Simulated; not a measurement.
Isolated molecules relaxed with PBE0-D4/def2-TZVP; ΔE leaves out vibrations. CCSD(T)/CBS is the MP2 limit (def2-TZVPP, def2-QZVPP) plus CCSD(T) − MP2 in def2-TZVPP, frozen cores. This one scheme is used for every species. DFT in def2-TZVPP. Each species was taken in one conformer, which may not be the lowest.

Reaction (cleavage of the Si–B bond): `CB[SiH](C)F` + HCl → `C[SiH](F)Cl` + `BC`

| level | ΔE (kJ/mol) |
| --- | --- |
| PBE | -124.6 |
| r2SCAN | -137.5 |
| PBE0 | -130.8 |
| MP2/def2-TZVPP | -143.2 |
| CCSD/def2-TZVPP | -133.8 |
| HF/def2-QZVPP | -153.2 |
| MP2/def2-QZVPP | -145.3 |
| HF/CBS(def2) | -153.2 |

Task: What does CCSD(T)/CBS give? (An estimate is asked.)

Result: The calculation gave: -135.7 kJ/mol. The listed levels differ from it by 11.1, -1.8, 4.9, -7.5, 1.9, -17.5, -9.6, -17.5 kJ/mol.

Largest T1 diagnostic among the species: 0.011.

From PBE to PBE0 (25 % exact exchange), in def2-TZVPP and without D4, ΔE moves by −6.2 kJ/mol. In def2-TZVPP, CCSD(T) changes the Hartree–Fock value by +20.0 kJ/mol (the triples alone add +1.3 kJ/mol) and MP2 changes it by +9.2 kJ/mol.

CCSD(T)/CBS has its own doubt, a few kJ/mol and more with outer-core shells, so smaller differences from it don't rank the levels.

Wall times of runs on species here (2 to 13 atoms): PBE0-D4/def2-TZVPP single point (4 runs), 0.2 to 3.2 s each on 2 to 4 threads; PBE0-D4/def2-TZVP vibrational analysis (3 runs), 1.5 s to 1.7 min each on 2 threads. The processor was Arm Neoverse V1 (where recorded). Some hosts were shared with other jobs. The program was a development build.
